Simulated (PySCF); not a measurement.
Job file and geometry (Å, from PBE0-D3(BJ)/def2-SVP) of an NMR shielding run on (I2B-mu-SH)2, GIAO KT2/pcSseg-1 I:def2-TZVP NMR shielding, core potentials past Kr, else non-relativistic, gas phase (PySCF); density fitting, a coarse starting grid and PySCF grid level 2 are the driver's defaults:

```
$ OMP_NUM_THREADS=1 python probes_run.py task.json out

{"job": {"kind": "nmr", "xc": "KT2", "basis": {"default": "pcSseg-1", "I": "def2-TZVP"}, "pop": false}, "charge": 0, "multiplicity": 1}
B     -0.883216     0.699774     0.677000
I     -2.317517    -0.300544     1.996222
I     -1.022138     2.881701     0.555442
S      0.978054     0.159766     1.092635
B      0.900826    -0.718507    -0.681881
I      2.368959     0.192562    -2.027750
I      0.957837    -2.900637    -0.499411
S     -0.939944    -0.132498    -1.119587
H      0.701769    -0.922600     1.859367
H     -0.619980     0.964243    -1.847637
```

Question: What does the program print?

Answer: 
```
coarse grid: 60040 points
cycle   1  E = -2042.7981439070  dE = -1.594e+02  |g| = 7.172e+00  |ddm| = 3.810e+01
cycle   2  E = -2015.3410847571  dE =  2.746e+01  |g| = 1.162e+01  |ddm| = 3.862e+01
cycle   3  E = -2038.3688761154  dE = -2.303e+01  |g| = 5.944e+00  |ddm| = 4.237e+01
cycle   4  E = -2046.8187183327  dE = -8.450e+00  |g| = 4.471e+00  |ddm| = 3.166e+01
cycle   5  E = -2051.8059450315  dE = -4.987e+00  |g| = 1.347e+00  |ddm| = 7.322e+00
cycle   6  E = -2052.0177430827  dE = -2.118e-01  |g| = 1.152e+00  |ddm| = 3.276e+00
cycle   7  E = -2052.3486631443  dE = -3.309e-01  |g| = 1.645e-01  |ddm| = 1.321e+00
cycle   8  E = -2052.3503950367  dE = -1.732e-03  |g| = 1.419e-01  |ddm| = 3.749e-01
cycle   9  E = -2052.3545687022  dE = -4.174e-03  |g| = 5.654e-02  |ddm| = 1.715e-01
cycle  10  E = -2052.3553226590  dE = -7.540e-04  |g| = 2.024e-02  |ddm| = 7.847e-02
cycle  11  E = -2052.3554296046  dE = -1.069e-04  |g| = 4.965e-03  |ddm| = 3.087e-02
cycle  12  E = -2052.3554312490  dE = -1.644e-06  |g| = 3.764e-03  |ddm| = 9.136e-03
cycle  13  E = -2052.3554343016  dE = -3.053e-06  |g| = 5.438e-04  |ddm| = 4.729e-03
final grid: 112832 points
cycle  14  E = -2052.3552681289  dE = -8.234e-08  |g| = 9.748e-04  |ddm| = 5.262e-03
cycle  15  E = -2052.3552674145  dE =  7.145e-07  |g| = 1.922e-03  |ddm| = 4.006e-03
cycle  16  E = -2052.3552683646  dE = -9.502e-07  |g| = 2.876e-04  |ddm| = 2.632e-03
cycle  17  E = -2052.3552683811  dE = -1.646e-08  |g| = 5.883e-05  |ddm| = 3.283e-04
cycle  18  E = -2052.3552683821  dE = -1.003e-09  |g| = 1.445e-05  |ddm| = 8.592e-05
cycle  19  E = -2052.3552683821  dE = -3.365e-11  |g| = 4.817e-06  |ddm| = 2.148e-05
converged SCF energy = -2052.3552683821

GIAO shielding tensors (ppm)
atom      isotropic    diamagn.    paramagn.     s11        s22        s33       span
  0 B       98.407     186.052     -87.645     75.526     89.300    130.395     54.869
  1 I          nan         nan         nan        nan        nan        nan        nan
  2 I          nan         nan         nan        nan        nan        nan        nan
  3 S      360.948    1055.526    -694.578    256.199    402.459    424.186    167.987
  4 B       98.457     186.147     -87.690     75.522     89.462    130.386     54.864
  5 I          nan         nan         nan        nan        nan        nan        nan
  6 I          nan         nan         nan        nan        nan        nan        nan
  7 S      365.804    1055.467    -689.663    250.145    419.814    427.452    177.307
  8 H       25.176      27.682      -2.506     21.869     26.056     27.603      5.735
  9 H       25.244      27.619      -2.375     21.381     26.553     27.799      6.419
```

Question: Turn these shieldings into chemical shifts. Referencing at the same level of theory: BF3·OEt2 for $^{11}$B (σ = 99.90 ppm); $^{33}$S (σ = 518.69 ppm) against CS2; TMS for $^{1}$H (σ = 31.18 ppm).

Answer: Averaging equivalent atoms: B 0/4: 1.5; S 3/7: 155; H 8/9: 5.97 ppm. No reference was computed at this level for I. 

I is described by an effective core potential, so it has no shielding of its own here; spin–orbit effects on the atoms bonded to it, which can be large, are absent, and the values of these neighbours are rough.

Size and cost of the density-fitted run: 292 basis functions, 120 s wall time on 1 thread of an Arm Neoverse V1, shared host; peak memory 1.6 GiB.
